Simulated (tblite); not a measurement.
A geometry optimisation, step by step.

C3H5As.
Bonds: C1–C2 (triple), C2–C3, C3–As4. Hydrogens: H5 on C1; H6, H7 on C3; H8, H9 on As4.

Computed with GFN2-xTB (tblite), gas phase: L-BFGS steps from a force-field or distance-geometry start until the largest atomic force falls under 0.01 eV/Å. 13 of its 32 geometries are shown.

Step 0: E = -305.9933 eV, largest atomic force 2.286 eV/Å
```
atom  x, y, z in Å  |  force x, y, z in eV/Å
C1     -1.815   -0.121   -0.725   -1.235   0.327  -0.737
C2     -0.823   -0.364   -0.118    1.818  -0.637   1.230
C3      0.414   -0.676    0.643   -1.263   0.053  -0.543
As4     1.736    0.768    0.378   -0.171   0.437  -0.285
H5     -2.708    0.099   -1.257    0.414  -0.094   0.222
H6      0.158   -0.762    1.716    0.154  -0.051  -0.387
H7      0.828   -1.630    0.275   -0.111   0.220   0.200
H8      1.530    0.803   -1.159   -0.038   0.162   0.624
H9      0.694    1.890    0.648    0.431  -0.416  -0.323
```

Step 3: E = -306.0706 eV, largest atomic force 0.353 eV/Å
```
atom  x, y, z in Å  |  force x, y, z in eV/Å
C1     -1.812   -0.121   -0.722   -0.237   0.077  -0.133
C2     -0.816   -0.374   -0.108    0.070  -0.207   0.163
C3      0.385   -0.677    0.631   -0.022   0.061  -0.071
As4     1.730    0.781    0.370   -0.032  -0.002   0.005
H5     -2.697    0.097   -1.252    0.173  -0.031   0.080
H6      0.163   -0.764    1.703    0.022  -0.020  -0.119
H7      0.823   -1.622    0.282   -0.070   0.077   0.060
H8      1.528    0.810   -1.136   -0.083   0.185   0.285
H9      0.709    1.876    0.635    0.181  -0.140  -0.269
```

Step 5: E = -306.0851 eV, largest atomic force 0.266 eV/Å
```
atom  x, y, z in Å  |  force x, y, z in eV/Å
C1     -1.812   -0.120   -0.721   -0.096   0.034  -0.052
C2     -0.823   -0.386   -0.104    0.065  -0.127   0.106
C3      0.379   -0.674    0.625    0.123   0.061   0.023
As4     1.728    0.783    0.369    0.131  -0.174   0.152
H5     -2.688    0.096   -1.248   -0.130   0.035  -0.092
H6      0.165   -0.766    1.694   -0.021   0.005   0.054
H7      0.818   -1.616    0.287    0.013  -0.058  -0.036
H8      1.522    0.823   -1.115   -0.080   0.159   0.016
H9      0.723    1.865    0.615   -0.004   0.063  -0.171
```

Step 8: E = -306.0951 eV, largest atomic force 0.133 eV/Å
```
atom  x, y, z in Å  |  force x, y, z in eV/Å
C1     -1.814   -0.118   -0.721    0.012  -0.016   0.018
C2     -0.831   -0.402   -0.098   -0.030   0.050  -0.045
C3      0.384   -0.671    0.625   -0.077  -0.104   0.029
As4     1.739    0.770    0.382   -0.006   0.019  -0.013
H5     -2.692    0.097   -1.253   -0.004  -0.010   0.000
H6      0.165   -0.766    1.693    0.006  -0.001   0.058
H7      0.817   -1.617    0.287    0.033  -0.038  -0.015
H8      1.512    0.849   -1.098    0.031   0.054  -0.012
H9      0.734    1.864    0.585    0.036   0.047  -0.021
```

Step 10: E = -306.0965 eV, largest atomic force 0.084 eV/Å
```
atom  x, y, z in Å  |  force x, y, z in eV/Å
C1     -1.815   -0.118   -0.721   -0.050  -0.001  -0.022
C2     -0.831   -0.401   -0.099    0.030  -0.002   0.017
C3      0.380   -0.677    0.627   -0.017  -0.008  -0.003
As4     1.740    0.768    0.384   -0.073   0.015  -0.039
H5     -2.694    0.097   -1.254    0.030  -0.012   0.018
H6      0.166   -0.766    1.698    0.000  -0.023   0.003
H7      0.819   -1.621    0.286   -0.011  -0.010   0.015
H8      1.512    0.856   -1.098    0.042   0.026   0.011
H9      0.737    1.869    0.580    0.050   0.016   0.001
```

Step 13: E = -306.0972 eV, largest atomic force 0.035 eV/Å
```
atom  x, y, z in Å  |  force x, y, z in eV/Å
C1     -1.817   -0.120   -0.721    0.018  -0.017   0.017
C2     -0.832   -0.401   -0.099   -0.021  -0.020   0.006
C3      0.377   -0.680    0.628    0.016   0.025  -0.006
As4     1.736    0.767    0.382    0.017  -0.017   0.015
H5     -2.694    0.096   -1.254   -0.015   0.001  -0.009
H6      0.166   -0.769    1.700   -0.007  -0.018  -0.020
H7      0.819   -1.623    0.287   -0.023   0.004   0.013
H8      1.517    0.864   -1.098    0.017   0.008  -0.028
H9      0.743    1.873    0.576   -0.003   0.033   0.012
```

Step 16: E = -306.0976 eV, largest atomic force 0.036 eV/Å
```
atom  x, y, z in Å  |  force x, y, z in eV/Å
C1     -1.819   -0.122   -0.720   -0.010  -0.006  -0.002
C2     -0.834   -0.404   -0.098   -0.013  -0.005   0.000
C3      0.377   -0.680    0.628   -0.013  -0.007  -0.002
As4     1.734    0.766    0.382    0.029   0.021   0.001
H5     -2.694    0.095   -1.254   -0.004  -0.007   0.002
H6      0.165   -0.773    1.699   -0.004   0.006   0.000
H7      0.816   -1.625    0.289   -0.001   0.002  -0.008
H8      1.522    0.868   -1.100    0.008  -0.004   0.003
H9      0.747    1.880    0.576    0.007  -0.001   0.007
```

Step 18: E = -306.0976 eV, largest atomic force 0.018 eV/Å
```
atom  x, y, z in Å  |  force x, y, z in eV/Å
C1     -1.819   -0.123   -0.720   -0.017  -0.002  -0.007
C2     -0.835   -0.405   -0.097    0.003   0.001   0.002
C3      0.376   -0.680    0.627    0.001   0.003  -0.001
As4     1.736    0.767    0.382   -0.006   0.006  -0.005
H5     -2.695    0.095   -1.254   -0.008  -0.008   0.001
H6      0.164   -0.773    1.698   -0.002   0.010   0.004
H7      0.815   -1.625    0.289    0.003   0.002  -0.011
H8      1.523    0.869   -1.101    0.009  -0.003   0.014
H9      0.748    1.881    0.577    0.015  -0.009   0.004
```

Step 21: E = -306.0978 eV, largest atomic force 0.035 eV/Å
```
atom  x, y, z in Å  |  force x, y, z in eV/Å
C1     -1.822   -0.126   -0.720    0.007  -0.006   0.007
C2     -0.837   -0.406   -0.097    0.001   0.013  -0.008
C3      0.375   -0.679    0.627    0.001   0.009  -0.004
As4     1.738    0.768    0.382   -0.007  -0.031   0.015
H5     -2.697    0.092   -1.254   -0.010  -0.010   0.001
H6      0.163   -0.772    1.698    0.004   0.007  -0.008
H7      0.815   -1.624    0.287    0.000   0.012  -0.002
H8      1.527    0.870   -1.099    0.002   0.001  -0.003
H9      0.752    1.882    0.578    0.000   0.005   0.002
```

Step 23: E = -306.0979 eV, largest atomic force 0.040 eV/Å
```
atom  x, y, z in Å  |  force x, y, z in eV/Å
C1     -1.826   -0.129   -0.720    0.014  -0.003   0.010
C2     -0.840   -0.406   -0.098   -0.001   0.021  -0.015
C3      0.374   -0.677    0.625   -0.017   0.000  -0.007
As4     1.739    0.767    0.384    0.017  -0.028   0.023
H5     -2.702    0.088   -1.254    0.002  -0.014   0.009
H6      0.163   -0.770    1.697    0.007  -0.002  -0.015
H7      0.814   -1.622    0.284   -0.005   0.013   0.010
H8      1.533    0.871   -1.098   -0.005   0.003  -0.012
H9      0.759    1.884    0.581   -0.011   0.012  -0.001
```

Step 26: E = -306.0981 eV, largest atomic force 0.017 eV/Å
```
atom  x, y, z in Å  |  force x, y, z in eV/Å
C1     -1.831   -0.134   -0.720   -0.004   0.007  -0.004
C2     -0.842   -0.403   -0.099    0.010   0.011  -0.005
C3      0.372   -0.674    0.623    0.003   0.001   0.000
As4     1.742    0.763    0.387    0.008   0.014  -0.004
H5     -2.708    0.081   -1.253   -0.004  -0.011   0.005
H6      0.162   -0.767    1.695   -0.007  -0.011  -0.001
H7      0.812   -1.618    0.281   -0.008  -0.009   0.007
H8      1.540    0.872   -1.096   -0.002   0.002   0.006
H9      0.765    1.886    0.583    0.003  -0.004  -0.004
```

Step 28: E = -306.0982 eV, largest atomic force 0.024 eV/Å
```
atom  x, y, z in Å  |  force x, y, z in eV/Å
C1     -1.832   -0.134   -0.720    0.000   0.005  -0.002
C2     -0.841   -0.400   -0.101    0.009   0.001   0.002
C3      0.371   -0.673    0.623    0.022   0.008   0.005
As4     1.744    0.763    0.388   -0.010   0.012  -0.010
H5     -2.710    0.077   -1.252   -0.014  -0.004  -0.004
H6      0.161   -0.767    1.694   -0.013  -0.004   0.006
H7      0.811   -1.617    0.281   -0.005  -0.013  -0.004
H8      1.542    0.872   -1.095    0.002   0.001   0.009
H9      0.767    1.886    0.584    0.009  -0.007  -0.002
```

Step 31: E = -306.0982 eV, largest atomic force 0.009 eV/Å
```
atom  x, y, z in Å  |  force x, y, z in eV/Å
C1     -1.834   -0.135   -0.720    0.006   0.002   0.002
C2     -0.841   -0.398   -0.102    0.001  -0.003   0.001
C3      0.372   -0.672    0.622    0.001  -0.001   0.000
As4     1.746    0.763    0.389   -0.001  -0.002   0.001
H5     -2.714    0.072   -1.251    0.002  -0.002   0.003
H6      0.159   -0.767    1.692   -0.007   0.005  -0.001
H7      0.808   -1.617    0.281   -0.001   0.000  -0.005
H8      1.545    0.873   -1.093    0.001   0.001  -0.002
H9      0.771    1.887    0.584   -0.001   0.002   0.000
```

Task: Summarise the path.

Result: The energy falls by 0.1049 eV from step 0 to step 31; nine tenths of that is first reached at step 6. It rises by more than 0.2 meV at step 1. The largest force goes from 2.286 to 0.009 eV/Å. Among the bonds As4–H9 changes most, from 1.555 to 1.501 Å; the atoms move by 0.054 Å rms after alignment.

Task: Follow the three bonds and two angles with the largest change from start to end.

Result: 
```json
{"step": "0", "E above end (eV)": "0.1049", "largest force (eV/Å)": "2.286", "As4–H9 (Å)": "1.555", "As4–H8 (Å)": "1.551", "C2–C3 (Å)": "1.485", "H8–As4–H9 (°)": "93.9", "C2–C3–As4 (°)": "109.5"}
{"step": "1", "E above end (eV)": "0.1492", "largest force (eV/Å)": "4.831", "As4–H9 (Å)": "1.540", "As4–H8 (Å)": "1.538", "C2–C3 (Å)": "1.433", "H8–As4–H9 (°)": "94.1", "C2–C3–As4 (°)": "109.8"}
{"step": "3", "E above end (eV)": "0.0276", "largest force (eV/Å)": "0.353", "As4–H9 (Å)": "1.520", "As4–H8 (Å)": "1.520", "C2–C3 (Å)": "1.442", "H8–As4–H9 (°)": "94.0", "C2–C3–As4 (°)": "109.9"}
{"step": "4", "E above end (eV)": "0.0179", "largest force (eV/Å)": "0.321", "As4–H9 (Å)": "1.504", "As4–H8 (Å)": "1.505", "C2–C3 (Å)": "1.436", "H8–As4–H9 (°)": "93.6", "C2–C3–As4 (°)": "110.2"}
{"step": "5", "E above end (eV)": "0.0132", "largest force (eV/Å)": "0.266", "As4–H9 (Å)": "1.498", "As4–H8 (Å)": "1.499", "C2–C3 (Å)": "1.435", "H8–As4–H9 (°)": "92.9", "C2–C3–As4 (°)": "110.7"}
{"step": "7", "E above end (eV)": "0.0044", "largest force (eV/Å)": "0.132", "As4–H9 (Å)": "1.496", "As4–H8 (Å)": "1.497", "C2–C3 (Å)": "1.437", "H8–As4–H9 (°)": "90.3", "C2–C3–As4 (°)": "112.1"}
{"step": "8", "E above end (eV)": "0.0031", "largest force (eV/Å)": "0.133", "As4–H9 (Å)": "1.500", "As4–H8 (Å)": "1.500", "C2–C3 (Å)": "1.438", "H8–As4–H9 (°)": "89.6", "C2–C3–As4 (°)": "112.2"}
{"step": "9", "E above end (eV)": "0.0023", "largest force (eV/Å)": "0.084", "As4–H9 (Å)": "1.502", "As4–H8 (Å)": "1.502", "C2–C3 (Å)": "1.439", "H8–As4–H9 (°)": "89.3", "C2–C3–As4 (°)": "112.1"}
{"step": "11", "E above end (eV)": "0.0015", "largest force (eV/Å)": "0.058", "As4–H9 (Å)": "1.501", "As4–H8 (Å)": "1.501", "C2–C3 (Å)": "1.439", "H8–As4–H9 (°)": "89.1", "C2–C3–As4 (°)": "111.7"}
{"step": "12", "E above end (eV)": "0.0012", "largest force (eV/Å)": "0.039", "As4–H9 (Å)": "1.499", "As4–H8 (Å)": "1.499", "C2–C3 (Å)": "1.439", "H8–As4–H9 (°)": "89.1", "C2–C3–As4 (°)": "111.6"}
{"step": "13", "E above end (eV)": "0.0010", "largest force (eV/Å)": "0.035", "As4–H9 (Å)": "1.499", "As4–H8 (Å)": "1.499", "C2–C3 (Å)": "1.438", "H8–As4–H9 (°)": "89.1", "C2–C3–As4 (°)": "111.6"}
{"step": "15", "E above end (eV)": "0.0008", "largest force (eV/Å)": "0.048", "As4–H9 (Å)": "1.500", "As4–H8 (Å)": "1.500", "C2–C3 (Å)": "1.438", "H8–As4–H9 (°)": "89.1", "C2–C3–As4 (°)": "111.7"}
{"step": "16", "E above end (eV)": "0.0007", "largest force (eV/Å)": "0.036", "As4–H9 (Å)": "1.501", "As4–H8 (Å)": "1.501", "C2–C3 (Å)": "1.438", "H8–As4–H9 (°)": "89.1", "C2–C3–As4 (°)": "111.8"}
{"step": "18", "E above end (eV)": "0.0006", "largest force (eV/Å)": "0.018", "As4–H9 (Å)": "1.502", "As4–H8 (Å)": "1.502", "C2–C3 (Å)": "1.438", "H8–As4–H9 (°)": "89.1", "C2–C3–As4 (°)": "111.9"}
{"step": "19", "E above end (eV)": "0.0006", "largest force (eV/Å)": "0.016", "As4–H9 (Å)": "1.501", "As4–H8 (Å)": "1.501", "C2–C3 (Å)": "1.438", "H8–As4–H9 (°)": "89.1", "C2–C3–As4 (°)": "111.9"}
{"step": "20", "E above end (eV)": "0.0005", "largest force (eV/Å)": "0.026", "As4–H9 (Å)": "1.501", "As4–H8 (Å)": "1.501", "C2–C3 (Å)": "1.438", "H8–As4–H9 (°)": "89.2", "C2–C3–As4 (°)": "112.0"}
{"step": "22", "E above end (eV)": "0.0004", "largest force (eV/Å)": "0.042", "As4–H9 (Å)": "1.500", "As4–H8 (Å)": "1.500", "C2–C3 (Å)": "1.439", "H8–As4–H9 (°)": "89.3", "C2–C3–As4 (°)": "112.1"}
{"step": "23", "E above end (eV)": "0.0003", "largest force (eV/Å)": "0.040", "As4–H9 (Å)": "1.499", "As4–H8 (Å)": "1.500", "C2–C3 (Å)": "1.439", "H8–As4–H9 (°)": "89.3", "C2–C3–As4 (°)": "112.2"}
{"step": "24", "E above end (eV)": "0.0002", "largest force (eV/Å)": "0.029", "As4–H9 (Å)": "1.500", "As4–H8 (Å)": "1.500", "C2–C3 (Å)": "1.439", "H8–As4–H9 (°)": "89.3", "C2–C3–As4 (°)": "112.4"}
{"step": "26", "E above end (eV)": "0.0001", "largest force (eV/Å)": "0.017", "As4–H9 (Å)": "1.501", "As4–H8 (Å)": "1.501", "C2–C3 (Å)": "1.438", "H8–As4–H9 (°)": "89.3", "C2–C3–As4 (°)": "112.5"}
{"step": "27", "E above end (eV)": "0.0001", "largest force (eV/Å)": "0.018", "As4–H9 (Å)": "1.501", "As4–H8 (Å)": "1.501", "C2–C3 (Å)": "1.438", "H8–As4–H9 (°)": "89.3", "C2–C3–As4 (°)": "112.5"}
{"step": "28", "E above end (eV)": "0.0001", "largest force (eV/Å)": "0.024", "As4–H9 (Å)": "1.501", "As4–H8 (Å)": "1.501", "C2–C3 (Å)": "1.438", "H8–As4–H9 (°)": "89.2", "C2–C3–As4 (°)": "112.5"}
{"step": "30", "E above end (eV)": "0.0000", "largest force (eV/Å)": "0.011", "As4–H9 (Å)": "1.501", "As4–H8 (Å)": "1.501", "C2–C3 (Å)": "1.438", "H8–As4–H9 (°)": "89.2", "C2–C3–As4 (°)": "112.6"}
{"step": "31", "E above end (eV)": "0.0000", "largest force (eV/Å)": "0.009", "As4–H9 (Å)": "1.501", "As4–H8 (Å)": "1.501", "C2–C3 (Å)": "1.439", "H8–As4–H9 (°)": "89.2", "C2–C3–As4 (°)": "112.6"}
```

The cost below is that of the whole relaxation. Time: 0.1 s. Hardware: an Arm Neoverse V1 with one thread, shared host with 32 logical CPUs at a one-minute load of 16.
